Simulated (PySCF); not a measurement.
This PySCF input asks for the NMR shieldings of `[Al]([CH]=C)([Br])[CH]1CCC1`, C$_{6}$H$_{10}$AlBr; the geometry comes from GFN2-xTB.

```python
import basis_set_exchange as bse
import numpy as np
from pyscf import gto, dft
from pyscf.prop import nmr

atoms = """
C     3.066990    0.431041   -0.725752
C     2.556632    0.348185    0.503264
Al    0.777078   -0.445468    0.828488
Br    0.186007   -0.828988    2.983942
C    -0.540977   -0.888365   -0.621276
C    -2.006255   -0.764942   -0.129715
C    -2.007444    0.678910   -0.638629
C    -0.796981    0.352573   -1.516832
H     2.508397    0.099741   -1.590782
H     4.051818    0.828958   -0.934859
H     3.184348    0.698038    1.328473
H    -0.349003   -1.805539   -1.194588
H    -2.689026   -1.402380   -0.690944
H    -2.200842   -0.901783    0.938106
H    -2.907232    1.032109   -1.138955
H    -1.741390    1.380677    0.156844
H    -0.013366    1.112793   -1.566098
H    -1.087515    0.080758   -2.531861
"""
names = dict.fromkeys(["C", "Al", "Br", "H"], "pcSseg-1")
basis = {el: gto.basis.parse(bse.get_basis(n, elements=[el], fmt="nwchem")) for el, n in names.items()}
mol = gto.M(atom=atoms, basis=basis, charge=0, verbose=0)
mf = dft.RKS(mol, xc="PBE0")
mf.grids.level = 2
mf.grids.alignment = dft.numint.BLKSIZE   # the property module wants whole blocks of grid points
mf.conv_tol = 1e-9
mf.kernel()

calc = nmr.RKS(mf)   # GIAO
C = mf.mo_coeff
Co = C[:, mf.mo_occ > 0]
resp = mf.gen_response(singlet=True, hermi=2)
def vind(x):   # induced exchange potential for any number of trial vectors
    d = np.einsum("pi,xij,qj->xpq", C, 2 * x.reshape(-1, C.shape[1], Co.shape[1]), Co, optimize=True)
    return np.einsum("xpq,pi,qj->xij", resp(d - d.transpose(0, 2, 1)), C, Co, optimize=True).ravel()
mo1, _ = nmr.rhf.solve_mo1(calc, with_cphf=vind)
sigma = calc.kernel(mo1)
for i, s in enumerate(sigma):   # ppm
    print("%2d %-2s %9.2f" % (i, mol.atom_pure_symbol(i), np.trace(s) / 3))
```

**Question.** Give the expected output.

**Answer.** 
```
 0 C      34.05
 1 C      36.11
 2 Al    325.32
 3 Br   2591.12
 4 C     162.73
 5 C     159.33
 6 C     160.15
 7 C     159.87
 8 H      25.27
 9 H      24.66
10 H      24.87
11 H      29.62
12 H      29.18
13 H      29.17
14 H      29.63
15 H      29.73
16 H      29.60
17 H      29.16
```

These numbers come from an equivalent density-fitted implementation of the same equations, which agrees with the script to about 0.01 ppm for H and up to a few tenths of a ppm for heavy atoms, so last digits may differ.

Relativistic effects, spin–orbit coupling among them, are left out; they matter for Br and for the light atoms bonded to it.

Size and cost of the density-fitted run: 217 basis functions, 54 s wall time on 1 thread of an Arm Neoverse V1, shared host; peak memory 1.1 GiB.
